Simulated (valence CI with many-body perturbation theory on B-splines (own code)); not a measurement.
# Forbidden lines of Ts14+

Calculated by configuration interaction combined with many-body perturbation theory (CI+MBPT): three valence electrons over a frozen Dirac-Fock core [Rn] 5f14, radial functions for each j: 7 s, 7 p, 8 d, 6 f, 4 g, 1 h, with the one-electron correlation potential Σ1, the two-electron term Σ2, the three-electron term Σ3, Breit, model QED; selected CI, second order for the rest, scaled by the run's own slope (own B-spline code, finite nucleus).

No measured levels were compared; by estimate terms of the open shell hold to 2 to 4 % of their energy, and close levels can change places. Excitations out of the core, of the other parity, are not computed and may begin above about 49.7 eV (a cautious bound); beyond it only levels of the ground parity were kept, without lifetimes. The start configuration was taken from a lighter ion of the sequence.

Lines 51 to 100 of 119 in falling wavelength, among levels below 49.704 eV, chosen from the decays that carry over 1 % of a level's rate. Wavelengths and rates use the calculated energies, so an error of 3000 cm⁻¹ moves a line at 105.3 nm by 3.2 % and its rate by three times that or more. Electric multipoles are in the length gauge, E1 and E2 with the static RPA response of the core. Weak lines are less certain than strong ones. Lines between different terms over intervals too small for the method are left out, as are lines whose strength nearly cancels.

Levels are named by their leading jj configuration (3d3/2^4 stands for four electrons in 3d with j = 3/2), which in mixed levels can hold well under half, so a name can repeat and another be missing. Letters in brackets count levels of one name in rising energy.

| λ vac (nm) | Upper | Lower | Type | A (s⁻¹) | Branch % |
| --- | --- | --- | --- | --- | --- |
| 105.3 | (6d3/2 6d5/2^2) J=5/2 [b] | (6d3/2^2 6d5/2) J=5/2 [a] | M1 | 2.22e+02 | 6.0 |
| 103.9 | (6d3/2 6d5/2^2) J=7/2 [b] | (6d3/2^2 6d5/2) J=5/2 [a] | M1 | 2.11e+02 | 7.0 |
| 102.3 | (6d3/2^2 6d5/2) J=5/2 [b] | (6d3/2^3) J=3/2 | M1 | 5.03e+02 | 71.5 |
| 102.3 | (6d3/2^2 6d5/2) J=5/2 [b] | (6d3/2^3) J=3/2 | E2 | 4.53e+01 | 6.4 |
| 97.95 | (6d5/2^3) J=5/2 | (6d3/2 6d5/2^2) J=7/2 [a] | M1 | 2.36e+03 | 15.1 |
| 94.82 | (6d3/2 6d5/2^2) J=3/2 [b] | (6d3/2^2 6d5/2) J=1/2 | M1 | 1.07e+02 | 1.6 |
| 94.67 | (6d3/2 6d5/2^2) J=3/2 [b] | (6d3/2^2 6d5/2) J=7/2 | E2 | 2.06e+02 | 3.1 |
| 89.80 | (6d3/2 6d5/2^2) J=3/2 [b] | (6d3/2^2 6d5/2) J=3/2 | M1 | 7.88e+02 | 11.9 |
| 84.87 | (6d3/2 6d5/2^2) J=3/2 [b] | (6d3/2^2 6d5/2) J=5/2 [a] | M1 | 1.39e+03 | 21.1 |
| 64.89 | (6d3/2 6d5/2^2) J=5/2 [b] | (6d3/2^3) J=3/2 | E2 | 1.27e+02 | 3.4 |
| 52.33 | (6d3/2 6d5/2 7s) J=7/2 [a] | (6d3/2 6d5/2^2) J=11/2 | E2 | 3.29e+03 | 2.2 |
| 50.59 | (6d3/2 6d5/2 7s) J=5/2 [a] | (6d3/2 6d5/2^2) J=5/2 [a] | E2 | 6.15e+03 | 4.0 |
| 50.38 | (6d3/2 6d5/2 7s) J=5/2 [b] | (6d3/2 6d5/2^2) J=7/2 [b] | E2 | 5.78e+03 | 2.8 |
| 50.36 | (6d3/2^2 7s) J=3/2 | (6d3/2^2 6d5/2) J=1/2 | E2 | 7.16e+03 | 7.9 |
| 50.32 | (6d3/2^2 7s) J=3/2 | (6d3/2^2 6d5/2) J=7/2 | E2 | 9.50e+03 | 10.4 |
| 50.20 | (6d3/2 6d5/2 7s) J=9/2 | (6d3/2 6d5/2^2) J=7/2 [b] | E2 | 3.73e+03 | 2.2 |
| 50.04 | (6d3/2 6d5/2 7s) J=5/2 [b] | (6d3/2 6d5/2^2) J=5/2 [b] | E2 | 3.79e+03 | 1.8 |
| 49.76 | (6d3/2 6d5/2 7s) J=5/2 [a] | (6d3/2 6d5/2^2) J=1/2 | E2 | 3.14e+03 | 2.1 |
| 49.55 | (6d3/2^2 7s) J=1/2 | (6d3/2^2 6d5/2) J=5/2 [b] | E2 | 4.21e+04 | 25.5 |
| 49.38 | (6d3/2 6d5/2 7s) J=7/2 [a] | (6d3/2 6d5/2^2) J=9/2 | E2 | 1.43e+04 | 9.5 |
| 49.26 | (6d3/2 6d5/2 7s) J=5/2 [a] | (6d3/2 6d5/2^2) J=3/2 [a] | E2 | 8.35e+03 | 5.5 |
| 48.91 | (6d3/2^2 7s) J=3/2 | (6d3/2^2 6d5/2) J=3/2 | E2 | 1.56e+04 | 17.2 |
| 48.89 | (6d3/2 6d5/2 7s) J=3/2 [a] | (6d3/2 6d5/2^2) J=5/2 [a] | E2 | 2.37e+04 | 15.2 |
| 48.74 | (6d3/2^2 7s) J=5/2 | (6d3/2^2 6d5/2) J=9/2 | E2 | 2.99e+04 | 19.7 |
| 48.54 | (6d3/2^2 7s) J=5/2 | (6d3/2^2 6d5/2) J=7/2 | E2 | 1.65e+04 | 10.9 |
| 48.12 | (6d3/2 6d5/2 7s) J=3/2 [a] | (6d3/2 6d5/2^2) J=1/2 | E2 | 3.92e+03 | 2.5 |
| 48.04 | (6d3/2 6d5/2 7s) J=9/2 | (6d3/2 6d5/2^2) J=11/2 | E2 | 2.52e+04 | 14.9 |
| 48.02 | (6d3/2 6d5/2 7s) J=7/2 [a] | (6d3/2 6d5/2^2) J=7/2 [a] | E2 | 1.16e+04 | 7.7 |
| 47.65 | (6d3/2 6d5/2 7s) J=3/2 [a] | (6d3/2 6d5/2^2) J=3/2 [a] | E2 | 4.19e+03 | 2.7 |
| 47.41 | (6d3/2^2 7s) J=3/2 | (6d3/2^2 6d5/2) J=5/2 [a] | E2 | 2.15e+04 | 23.6 |
| 47.23 | (6d3/2^2 7s) J=5/2 | (6d3/2^2 6d5/2) J=3/2 | E2 | 3.04e+03 | 2.0 |
| 46.90 | (6d3/2 6d5/2 7s) J=5/2 [a] | (6d3/2 6d5/2^2) J=7/2 [a] | E2 | 2.85e+04 | 18.6 |
| 46.64 | (6d3/2 6d5/2 7s) J=5/2 [b] | (6d3/2 6d5/2^2) J=3/2 [a] | E2 | 9.35e+03 | 4.4 |
| 45.83 | (6d3/2^2 7s) J=5/2 | (6d3/2^2 6d5/2) J=5/2 [a] | E2 | 1.13e+04 | 7.5 |
| 45.68 | (6d3/2 6d5/2 7s) J=5/2 [b] | (6d3/2 6d5/2^2) J=9/2 | E2 | 4.26e+04 | 20.3 |
| 45.54 | (6d3/2 6d5/2 7s) J=9/2 | (6d3/2 6d5/2^2) J=9/2 | E2 | 1.09e+04 | 6.4 |
| 45.44 | (6d3/2 6d5/2 7s) J=3/2 [a] | (6d3/2 6d5/2^2) J=7/2 [a] | E2 | 3.36e+03 | 2.2 |
| 44.52 | (6d3/2 6d5/2 7s) J=5/2 [b] | (6d3/2 6d5/2^2) J=7/2 [a] | E2 | 3.86e+03 | 1.8 |
| 43.03 | (6d3/2 6d5/2 7s) J=3/2 [b] | (6d3/2 6d5/2^2) J=7/2 [a] | E2 | 3.06e+04 | 15.3 |
| 41.70 | (6d3/2 6d5/2 7s) J=7/2 [a] | (6d3/2^2 6d5/2) J=5/2 [b] | E2 | 3.07e+03 | 2.0 |
| 41.60 | (6d3/2^2 7s) J=1/2 | (6d3/2^2 6d5/2) J=5/2 [a] | E2 | 1.97e+04 | 11.9 |
| 40.85 | (6d3/2 6d5/2 7s) J=5/2 [a] | (6d3/2^2 6d5/2) J=5/2 [b] | E2 | 1.73e+03 | 1.1 |
| 39.74 | (6d3/2 6d5/2 7s) J=3/2 [a] | (6d3/2^2 6d5/2) J=5/2 [b] | E2 | 1.27e+04 | 8.1 |
| 39.03 | (6d3/2 6d5/2 7s) J=5/2 [b] | (6d3/2^2 6d5/2) J=5/2 [b] | E2 | 1.57e+04 | 7.5 |
| 38.93 | (6d3/2 6d5/2 7s) J=9/2 | (6d3/2^2 6d5/2) J=5/2 [b] | E2 | 2.52e+04 | 14.9 |
| 37.69 | (6d3/2 6d5/2 7s) J=7/2 [a] | (6d3/2^2 6d5/2) J=9/2 | E2 | 8.16e+03 | 5.4 |
| 37.57 | (6d3/2 6d5/2 7s) J=7/2 [a] | (6d3/2^2 6d5/2) J=7/2 | E2 | 2.10e+04 | 14.0 |
| 37.02 | (6d3/2^2 7s) J=3/2 | (6d3/2^3) J=3/2 | E2 | 3.64e+04 | 40.0 |
| 36.99 | (6d3/2 6d5/2 7s) J=5/2 [a] | (6d3/2^2 6d5/2) J=9/2 | E2 | 5.74e+04 | 37.5 |
| 36.90 | (6d3/2 6d5/2 7s) J=5/2 [a] | (6d3/2^2 6d5/2) J=1/2 | E2 | 1.13e+04 | 7.4 |

The calculation behind this took 2 min of wall time on one thread of Intel Xeon at 2.3 GHz. The host was shared with other jobs.
